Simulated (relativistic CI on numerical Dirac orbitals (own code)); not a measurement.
Method of calculation: Dirac-Coulomb-Breit CI, separate exchange-only KLI orbitals for each configuration, model QED (radiative potential, 1s self-energy scaled to tabulated hydrogen-like ionisation energies), unscaled Slater integrals (own radial code, finite nucleus).

Configuration list (outside the closed core [Ar] 3d10): 4s²4p⁶4d, 4s²4p⁶4f, 4s²4p⁵4d², 4s²4p⁵4d4f, 4s4p⁶4d², 4s4p⁶4d4f, 4s²4p⁶5s, 4s²4p⁶5p, 4s²4p⁶5d, 4s²4p⁵4d5s, 4p⁶4d²4f, 4s²4p⁶5f, 4s4p⁶4f5s, 4s²4p⁵4d5p, 4s²4p⁶5g, 4s²4p⁵4d5d, 4s4p⁶4d5s, 4p⁶4d³, 4p⁵4d⁴, 4p⁵4d³4f, 4p⁶4d4f², 4p⁶4f³, 4p⁵4d²4f², 4p⁵4d4f³, 4p⁶4f²5s, 4s4p⁶4f², 4s4p⁵4f³, 4s4p⁶4f5p, 4s4p⁵4f²5p, 4p⁶4f²5p. Double excitations out of closed p, d and f shells are left out; levels of such configurations are missing from the list, as are those of other unlisted configurations, and high levels can miss mixing partners. These lack a partner that the ground configuration has and come out too high: 4s²4p⁵4d5s, 4s²4p⁵4d5p, 4s²4p⁵4d5d, 4s²4p⁶5d, 4s²4p⁶5f.

At this charge energies of transitions that change n are usually good to better than 1 %, and those within a shell (Δn = 0) to a few per cent.

Outline of the computed level scheme of Fm LXIV. Lowest level of each configuration: 4s²4p⁶4d ²D3/2 at 0.000 eV; 4s²4p⁵4d² ⁴D°3/2 at 251.574 eV; 4s²4p⁶4f ²F°5/2 at 419.460 eV; 4s²4p⁵4d4f ⁴G5/2 at 633.123 eV.

Some strong electric-dipole decays among the lowest 45 levels: 4s²4p⁶4f ²F°5/2 → 4s²4p⁶4d ²D3/2 (5.0e+12 s⁻¹); 4s²4p⁵4d² ²D°5/2 → 4s²4p⁶4d ²D5/2 (4.2e+12 s⁻¹); 4s²4p⁵4d² ²P°1/2 → 4s²4p⁶4d ²D3/2 (3.6e+12 s⁻¹); 4s²4p⁵4d² ²P°3/2 → 4s²4p⁶4d ²D5/2 (3.1e+12 s⁻¹); 4s²4p⁵4d² ²D°3/2 → 4s²4p⁶4d ²D3/2 (3.0e+12 s⁻¹); 4s²4p⁵4d² ²F°7/2 → 4s²4p⁶4d ²D5/2 (2.3e+12 s⁻¹); 4s²4p⁵4d4f ²H9/2 → 4s²4p⁵4d² ²G°7/2 (2.3e+12 s⁻¹); 4s²4p⁵4d4f ⁴G7/2 → 4s²4p⁵4d² ⁴F°5/2 (1.8e+12 s⁻¹).

LS names give the leading component of a level, which can be under half, so a name can repeat, a term be missing and a line seem to break the LS rules.

Cost: the calculation behind this took 9.6 s (wall time) on one thread of Intel Xeon 6975P-C (Granite Rapids). The host was shared with other jobs, which can slow a run.
